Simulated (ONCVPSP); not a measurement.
**La (Z = 57): ONCV pseudisation with LDA (Perdew-Wang 92), scalar-relativistic reference atom.**

ONCVPSP 4.0.1 input, shortened (lines: element, Z, core and valence counts, functional; n l f; lmax; l rc ep ncon nbas qcut; lloc lpopt rc5 dvloc0; l nproj debl; icmod fcfact rcfact), LDA (Perdew-Wang 92), scalar-relativistic:

```
  La 57.00    9    4  -001012      upf
    1    0    2.00
    2    0    2.00
    2    1    6.00
    3    0    2.00
    3    1    6.00
    3    2   10.00
    4    0    2.00
    4    1    6.00
    4    2   10.00
    5    0    2.00
    5    1    6.00
    5    2    1.50
    6    0    1.50
    3
    0    3.00    0.00    3    7    3.80
    1    2.40    0.00    3    5    4.80
    2    3.55    0.00    5   10    4.70
    3    3.60    0.33    4    8    2.80
    4    1    1.80    0.00
    0    2    0.70
    1    1    3.50
    2    2    2.90
    3    2    3.70
    3    5.50    1.10
```

Does the generator finish with these settings?

No. ONCVPSP 4.0.1 stopped with "ERROR pspot: first pseudo wave function has node, program will stop": the optimised pseudo-wave of the first projector has a node, so the radial equation cannot be inverted for a potential. It happened in the f channel.

Timing: the ONCVPSP run behind this lasted 1.6 s of wall time on one thread (processor not recorded).
